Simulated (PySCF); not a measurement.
**GeH4Si: g tensor and hyperfine couplings**

Compound: GeH4Si (triplet state).
Numbering: `[SiH3:1][GeH:2]` (hydrogens: H3, H4, H5 on Si1; H6 on Ge2)

Structure used (PBE0-D3(BJ)/def2-SVP), in Å, numbered top down from 1:
```xyz
6
GeH4Si angstrom
Si    -0.7087   -0.0180    0.0014
Ge     1.5421    0.7203   -0.0808
H     -0.9817   -0.7727    1.2642
H     -1.5588    1.2080   -0.0379
H     -1.0406   -0.8896   -1.1684
H      2.7540   -0.2439   -0.0217
```

Theory: PySCF, UKS B3LYP, IGLO-III on Si, def2-TZVP with uncontracted s and p shells and three added tight s functions on Ge, pcH-1 on H, non-relativistic, mean-field spin-orbit, GIAO. Geometry: PBE0-D3(BJ)/def2-SVP; no solvent, vibrations or thermal averaging. This triplet need not be the ground state; the singlet was not compared here. Scalar relativity, which matters for contact couplings of copper and heavier atoms, is left out. Stability of the SCF solution: not tested.

```
g1, g2, g3                      : 1.99820, 2.01367, 2.01410
g_iso                           : 2.00866
Form of g                       : close to axial: the two nearest values differ by 3 % of g3 − g1
⟨S²⟩                            : 2.0027 (exact 2.0000)
HOMO–LUMO gap, α and β orbitals : 5.00, 4.75 eV
Total energy                    : -2368.91428 Eh
```

Isotropic coupling and dipolar principal values T1 to T3, in G (MHz turned into gauss with g_iso; 10 G = 1 mT):

```json
{"atom": "Si1", "isotope": "29Si", "a_iso": "-16.2", "of which spin–orbit": "0.1", "T1": "-6.3", "T2": "2.9", "T3": "3.4", "Mulliken spin population": "0.14"}
{"atom": "Ge2", "isotope": "73Ge", "a_iso": "-41.0", "of which spin–orbit": "1.4", "T1": "-8.8", "T2": "-3.6", "T3": "12.3", "Mulliken spin population": "1.74"}
{"atom": "H3", "isotope": "1H", "a_iso": "15.0", "of which spin–orbit": "0.0", "T1": "-0.9", "T2": "-0.2", "T3": "1.1", "Mulliken spin population": "0.04"}
{"atom": "H4", "isotope": "1H", "a_iso": "-2.0", "of which spin–orbit": "0.0", "T1": "-0.8", "T2": "-0.6", "T3": "1.4", "Mulliken spin population": "-0.01"}
{"atom": "H5", "isotope": "1H", "a_iso": "14.9", "of which spin–orbit": "0.0", "T1": "-0.9", "T2": "-0.2", "T3": "1.1", "Mulliken spin population": "0.04"}
{"atom": "H6", "isotope": "1H", "a_iso": "19.7", "of which spin–orbit": "0.0", "T1": "-1.7", "T2": "-0.5", "T3": "2.2", "Mulliken spin population": "0.05"}
```

Largest spin populations (Mulliken): Ge2 (+1.74) and Si1 (+0.14). Ge2 is the only atom above +0.15.

The 29Si coupling of Si1 (-45.6 MHz) shows only in satellite lines or after enrichment, since that isotope makes up about 4.7 % of natural silicon.

The 73Ge coupling of Ge2 (-115.4 MHz) shows only in satellite lines or after enrichment, since that isotope makes up about 7.7 % of natural germanium.

The PySCF run behind this (6 atoms in its input) needed 31 s on one thread (processor not recorded).
